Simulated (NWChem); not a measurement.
```json
[
 {"": "A", "SMILES": "C1OCO1", "formula": "C2H4O2", "geometry optimised at": "PBE0/def2-SVP"},
 {"": "B", "SMILES": "[MgH][SiH3]", "formula": "MgSiH4", "geometry optimised at": "PBE-D3(BJ)/def2-SVP"},
 {"": "C", "SMILES": "[F][Pb][Br]", "formula": "PbBrF, singlet", "geometry optimised at": "PBE0/def2-SVP"},
 {"": "D", "SMILES": "[NH2][Mg][NH2]", "formula": "MgN2H4", "geometry optimised at": "PBE0/def2-SVP"}
]
```

Problem. Rank by vertical ionisation energy (ΔSCF), lowest first, as NWChem gives it at LRC-wPBEh/def2-SVP; def2 core potentials past Kr. Flexible species stand in one conformer each, which need not be the lowest.

Solution. D (8.39 eV), B (9.00 eV), A (9.79 eV), C (10.20 eV)
